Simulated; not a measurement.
Co4+, configuration [Ar] 3d5. Method: scalar-relativistic Kohn-Sham, PBE, spin-polarised, spherical densities, finite nucleus; open shells are filled with parallel spins first; Fermi nuclear charge, rms radius 3.7875 fm; computed with a radial shooting solver on a logarithmic mesh with Libxc functionals.

Local quantities along the radius. ELF = 1/(1 + alpha^2) is the electron localisation function; alpha = (tau - tau_W)/tau_unif compares the Pauli kinetic energy density with that of the uniform gas (summed over spins); 4 pi r^2 rho is in e/bohr; s = |grad rho|/(2 (3 pi^2)^(1/3) rho^(4/3)) is the reduced gradient; r v_xc is r times the local exchange-correlation potential of spin up (hartree bohr). tau is taken from the large components.

| r (bohr) | ELF | alpha | 4 pi r^2 rho | s | r v_xc |
|---|---|---|---|---|---|
| 0.002666 | 1.000 | 0.01683 | 1.159 | 0.4733 | -0.09911 |
| 0.003362 | 1.000 | 0.01736 | 1.759 | 0.4593 | -0.1134 |
| 0.004274 | 1.000 | 0.01828 | 2.680 | 0.4505 | -0.1319 |
| 0.005434 | 1.000 | 0.01969 | 4.030 | 0.4470 | -0.1548 |
| 0.006853 | 1.000 | 0.02170 | 5.883 | 0.4484 | -0.1816 |
| 0.008711 | 0.999 | 0.02479 | 8.519 | 0.4551 | -0.2145 |
| 0.01107 | 0.999 | 0.02947 | 12.01 | 0.4678 | -0.2530 |
| 0.01397 | 0.999 | 0.03652 | 16.20 | 0.4866 | -0.2952 |
| 0.01775 | 0.998 | 0.04847 | 21.17 | 0.5146 | -0.3430 |
| 0.02257 | 0.995 | 0.06946 | 26.22 | 0.5534 | -0.3929 |
| 0.02846 | 0.989 | 0.1075 | 30.29 | 0.6034 | -0.4395 |
| 0.03618 | 0.966 | 0.1877 | 32.55 | 0.6688 | -0.4812 |
| 0.046 | 0.883 | 0.3647 | 32.06 | 0.7402 | -0.5111 |
| 0.05801 | 0.652 | 0.7307 | 29.36 | 0.7799 | -0.5270 |
| 0.07375 | 0.361 | 1.332 | 26.33 | 0.7047 | -0.5335 |
| 0.09375 | 0.286 | 1.580 | 26.01 | 0.4777 | -0.5533 |
| 0.1182 | 0.445 | 1.117 | 29.66 | 0.3093 | -0.6512 |
| 0.1503 | 0.702 | 0.6513 | 35.04 | 0.3194 | -0.7814 |
| 0.1911 | 0.818 | 0.4721 | 36.43 | 0.4456 | -0.8664 |
| 0.241 | 0.777 | 0.5357 | 30.60 | 0.6269 | -0.8778 |
| 0.3063 | 0.450 | 1.105 | 20.61 | 0.7885 | -0.8226 |
| 0.3894 | 0.187 | 2.083 | 14.53 | 0.5575 | -0.7687 |
| 0.495 | 0.405 | 1.213 | 15.52 | 0.2215 | -0.9579 |
| 0.6243 | 0.737 | 0.5968 | 17.99 | 0.3015 | -1.114 |
| 0.7936 | 0.806 | 0.4898 | 16.03 | 0.5155 | -1.170 |
| 1.009 | 0.729 | 0.6101 | 10.05 | 0.8144 | -1.088 |
| 1.272 | 0.500 | 1.001 | 4.564 | 1.277 | -0.8992 |
| 1.617 | 0.187 | 2.082 | 1.431 | 2.147 | -0.6612 |
| 2.056 | 0.037 | 5.129 | 0.3146 | 3.953 | -0.5243 |
| 2.593 | 0.004 | 14.95 | 0.04904 | 8.246 | -0.4112 |
| 3.297 | 0.000 | 64.91 | 0.004062 | 21.96 | -0.2221 |

On this mesh the ELF has minima near r = 0.094, 0.39 bohr, which separate the shells, and maxima near 0.22 (0.82), 0.79 (0.81).

Run time: the calculation behind this took 0.13 s (wall time) on one thread of Arm Neoverse V2. The host was shared with other jobs.
